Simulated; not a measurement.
`COBBr` + HCl → `ClBBr` + CH₃OH at 700 K and 1 bar (ligand exchange at a B–O bond).

Computed with an electronic-structure code on PBE0-D4/def2-TZVP structures; ΔE is electronic, products minus reactants. CCSD(T)/CBS adds triple-zeta CCSD(T) − MP2 to the extrapolated MP2 energy (def2 sets, frozen cores). This one scheme is used for every species. For Br outer-core shells are correlated without core-valence functions, which leaves a few kJ/mol of doubt a bond. Scalar relativity is left out up to krypton. One conformer a species, not always the lowest.

```csv
species,CCSD(T)/CBS energy (Eh),H − E (kJ/mol),S (J/(mol·K))
`COBBr`,-2713.81497,204.5,396.9
HCl,-460.38127,38.4,211.8
`ClBBr`,-3058.55678,74.5,336.7
CH₃OH,-115.61712,170.8,288.5
```

H − E and S are ideal-gas, rigid-rotor, harmonic terms from PBE0-D4/def2-TZVP, for one conformer and one mirror image of each species. 1 Eh = 2625.50 kJ/mol, R = 8.31446 J/(mol·K).

Question: By hand: ΔE, ΔH, ΔS and ΔG.

Answer: ΔE = (-3058.55678) + (-115.61712) − (-2713.81497) − (-460.38127) = 0.02234 Eh = 58.7 kJ/mol. Δ(H − E) = 74.5 + 170.8 − 204.5 − 38.4 = 2.4, so ΔH = 61.1 kJ/mol. ΔS = 336.7 + 288.5 − 396.9 − 211.8 = 16.5 J/(mol·K). ΔG = 61.1 − 700 × (16.5)/1000 = 49.5 kJ/mol.

Question: By hand: the equilibrium constant, and the temperature at which ΔG would vanish if ΔH and ΔS stayed fixed.

Answer: log₁₀ K = −ΔG/(RT ln 10) = -3.7. ΔG = 0 at ΔH/ΔS = 3703 K, far beyond where these terms or the molecules hold.

ΔH outweighs TΔS. A doubt of 5 kJ/mol in ΔE shifts log₁₀ K by 0.4 here. Other conformers and mirror images would add mixing entropy, several J/(mol·K) or more a flexible species. These are equilibria of isolated gas molecules and say nothing of rates. Largest T1 diagnostic: 0.011 (customary marks: 0.02 for closed shells, 0.045 for open ones).

Wall times of runs on species here (2 to 8 atoms): PBE0-D4/def2-TZVP relaxation (4 runs), 0.65 to 11 s each; PBE0-D4/def2-TZVP vibrational analysis (4 runs), 1.5 to 51 s each. They ran on 2 threads (processor not recorded). The program was a development build.
